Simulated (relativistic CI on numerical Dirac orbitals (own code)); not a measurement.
**Line list: Forbidden lines, Db XXXVII**

Computed by Dirac-Coulomb-Breit CI, separate exchange-only KLI orbitals for each configuration, QED by a radiative potential, unscaled Slater integrals (own radial code, finite nucleus).

CI space (outside the closed core [Kr] 4d10 4f14): 5s2.5p6.5d, 5s2.5p6.5f, 5s2.5p5.5d2, 5s2.5p6.5g, 5s2.5p6.6s, 5s2.5p5.5d.5f, 5s.5p6.5d2, 5s2.5p6.6p, 5s2.5p5.5d.5g, 5s.5p6.5d.5f, 5s2.5p6.6d, 5s2.5p5.5d.6s, 5p6.5d3, 5p5.5d4, 5p5.5d3.5f. Double excitations out of closed p, d and f shells are left out; levels of such configurations are missing from the list, as are those of other unlisted configurations, and high levels can miss mixing partners. These lack a partner that the ground configuration has and come out too high: 5s2.5p5.5d.5g, 5s2.5p5.5d.6s.

```csv
λ vac (Å),Lower,Upper,Type,A (s⁻¹),gf,Branching (%)
45.608,5s2.5p5.5d2 4D°_5/2 [8],5s2.5p5.5d.6s 4F°_9/2 [139],E2,3.31e+07,1.03e-04,9.1
45.890,5s2.5p5.5d2 4F°_5/2 [5],5s2.5p5.5d.6s 2F°_7/2 [129],E2,5.04e+07,1.27e-04,2.5
46.035,5s2.5p5.5d2 4G°_9/2 [9],5s2.5p5.5d.6s 4F°_9/2 [139],E2,5.82e+07,1.85e-04,15.9
46.039,5s2.5p6.5d 2D_3/2 [1],5s2.5p6.6s 2S_1/2 [34],E2,2.04e+08,1.30e-04,38.7
46.088,5s2.5p5.5d2 2G°_7/2 [6],5s2.5p5.5d.6s 2F°_7/2 [129],E2,8.98e+07,2.29e-04,4.4
46.129,5s2.5p5.5d2 4F°_7/2 [10],5s2.5p5.5d.6s 4F°_9/2 [139],E2,5.81e+07,1.85e-04,15.9
46.463,5s2.5p5.5d2 4P°_5/2 [12],5s2.5p5.5d.6s 4F°_9/2 [139],E2,1.93e+07,6.24e-05,5.3
46.627,5s2.5p5.5d2 2H°_11/2 [13],5s2.5p5.5d.6s 4F°_9/2 [139],E2,5.39e+07,1.76e-04,14.7
51.296,5s2.5p5.5d2 2H°_11/2 [13],5s2.5p5.5d.6s 2F°_7/2 [129],E2,1.05e+08,3.33e-04,5.2
51.310,5s2.5p5.5d2 4G°_11/2 [23],5s2.5p5.5d.6s 4F°_9/2 [139],E2,9.02e+07,3.56e-04,24.6
51.338,5s2.5p6.5d 2D_5/2 [2],5s2.5p6.6s 2S_1/2 [34],E2,2.12e+08,1.67e-04,40.1
51.872,5s2.5p5.5d2 2F°_7/2 [25],5s2.5p5.5d.6s 4F°_9/2 [139],E2,1.28e+07,5.18e-05,3.5
52.145,5s2.5p5.5d2 4F°_9/2 [26],5s2.5p5.5d.6s 4F°_9/2 [139],E2,1.64e+07,6.70e-05,4.5
73.721,5s2.5p5.5d2 4G°_11/2 [23],5s2.5p5.5d2 2G°_9/2 [68],E2,2.98e+06,2.43e-05,5.9
73.721,5s2.5p5.5d2 4G°_11/2 [23],5s2.5p5.5d2 2G°_9/2 [68],M1,2.24e+07,1.83e-04,44.3
74.050,5s2.5p5.5d2 2F°_7/2 [25],5s2.5p5.5d2 2F°_5/2 [73],M1,1.82e+07,8.96e-05,3.0
74.921,5s2.5p5.5d2 2H°_11/2 [13],5s2.5p5.5d2 2H°_9/2 [43],E2,2.92e+06,2.46e-05,5.9
74.921,5s2.5p5.5d2 2H°_11/2 [13],5s2.5p5.5d2 2H°_9/2 [43],M1,2.19e+07,1.84e-04,44.6
75.234,5s2.5p5.5d2 2G°_7/2 [14],5s2.5p5.5d2 2H°_9/2 [43],M1,1.50e+06,1.27e-05,3.1
75.234,5s2.5p5.5d2 2G°_7/2 [14],5s2.5p5.5d2 2H°_9/2 [43],E2,1.63e+06,1.38e-05,3.3
75.457,5s2.5p5.5d2 4F°_9/2 [26],5s2.5p5.5d2 2G°_9/2 [68],E2,4.10e+06,3.50e-05,8.1
75.457,5s2.5p5.5d2 4F°_9/2 [26],5s2.5p5.5d2 2G°_9/2 [68],M1,1.08e+07,9.25e-05,21.4
76.748,5s2.5p5.5d2 2S°_1/2 [15],5s2.5p5.5d2 4P°_1/2 [42],M1,7.43e+06,1.31e-05,2.2
76.882,5s2.5p5.5d2 2F°_7/2 [16],5s2.5p5.5d2 2H°_9/2 [43],E2,2.00e+06,1.77e-05,4.1
76.882,5s2.5p5.5d2 2F°_7/2 [16],5s2.5p5.5d2 2H°_9/2 [43],M1,2.02e+06,1.79e-05,4.1
77.925,5s2.5p5.5d2 2G°_9/2 [19],5s2.5p5.5d2 2H°_9/2 [43],E2,3.28e+06,2.98e-05,6.7
77.925,5s2.5p5.5d2 2G°_9/2 [19],5s2.5p5.5d2 2H°_9/2 [43],M1,9.98e+06,9.09e-05,20.3
78.378,5s2.5p5.5d2 4S°_3/2 [18],5s2.5p5.5d2 4P°_1/2 [42],M1,1.54e+07,2.83e-05,4.5
79.131,5s2.5p5.5d2 2F°_7/2 [28],5s2.5p5.5d2 2G°_9/2 [68],E2,2.04e+06,1.91e-05,4.0
79.131,5s2.5p5.5d2 2F°_7/2 [28],5s2.5p5.5d2 2G°_9/2 [68],M1,2.12e+06,1.99e-05,4.2
```

Terms are leading LS components. Brackets give the number of a level in order of energy, since labels repeat. The list gives strong lines, with weight on those to low levels, among the lowest 200 of 1745 levels, so that lines to higher ones, which can be the strongest, are missing. Levels whose partners in the same complex of configurations lie outside the list can be far off, and so can their lines. Rates are taken at the computed energies, electric ones in the length gauge.

At this charge energies of transitions that change n are usually good to better than 1 %, and those within a shell (Δn = 0) to a few per cent.

LS names give the leading component of a level, which can be under half, so a name can repeat, a term be missing and a line seem to break the LS rules.

The run behind this took 1.8 s on one thread of Arm Neoverse V2. The host was shared, so the time is rough.
